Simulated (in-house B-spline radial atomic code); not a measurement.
RPA and G0W0 for the tennessine ion Ts⁶⁺, [Rn] 5f14 6d10 7s1, highest spin, as one setting changes: the highest l of the empty states. Start: PBE0. A dash marks a level of low quasi-particle weight. Computed with a B-spline radial code for spherical atoms: all electrons, scalar-relativistic (spin-free one-electron X2C), finite nucleus, each spin shell either full or empty, empty states to the listed l with an (l + 1/2)⁻⁴ tail; G0W0 by contour deformation at full frequency.

The configuration is carried over from the isoelectronic series.

Without the two-electron picture change, the correlation of inner shells comes somewhat too large for so heavy an element.

```json
{"highest l of the empty states": "5", "RPA summed (Eh)": "-9.1386", "RPA extrapolated (Eh)": "-11.13", "G0W0 level (eV)": "7s up -91.17"}
{"highest l of the empty states": "6", "RPA summed (Eh)": "-9.8831", "RPA extrapolated (Eh)": "-11.162", "G0W0 level (eV)": "7s up -91.16"}
{"highest l of the empty states": "7", "RPA summed (Eh)": "-10.292", "RPA extrapolated (Eh)": "-11.129", "G0W0 level (eV)": "7s up -91.16"}
{"highest l of the empty states": "8", "RPA summed (Eh)": "?", "RPA extrapolated (Eh)": "?", "G0W0 level (eV)": "?"}
{"highest l of the empty states": "9", "RPA summed (Eh)": "-10.673", "RPA extrapolated (Eh)": "-11.057", "G0W0 level (eV)": "7s up -91.14"}
{"highest l of the empty states": "10", "RPA summed (Eh)": "?", "RPA extrapolated (Eh)": "?", "G0W0 level (eV)": "?"}
{"highest l of the empty states": "11", "RPA summed (Eh)": "-10.818", "RPA extrapolated (Eh)": "-11.008", "G0W0 level (eV)": "7s up -91.13"}
```

(1) What belongs in the row for 8?

(2) What belongs in the row for 10?

Answers

(1) RPA summed (Eh): -10.531; RPA extrapolated (Eh): -11.096; G0W0 level (eV): 7s up -91.14.

(2) RPA summed (Eh): -10.761; RPA extrapolated (Eh): -11.029; G0W0 level (eV): 7s up -91.13.

Timing: 7 timed runs behind this needed 14 to 29 s of wall time each (median 20 s), on one thread of Arm Neoverse N1. The hosts were shared, so the times are rough.
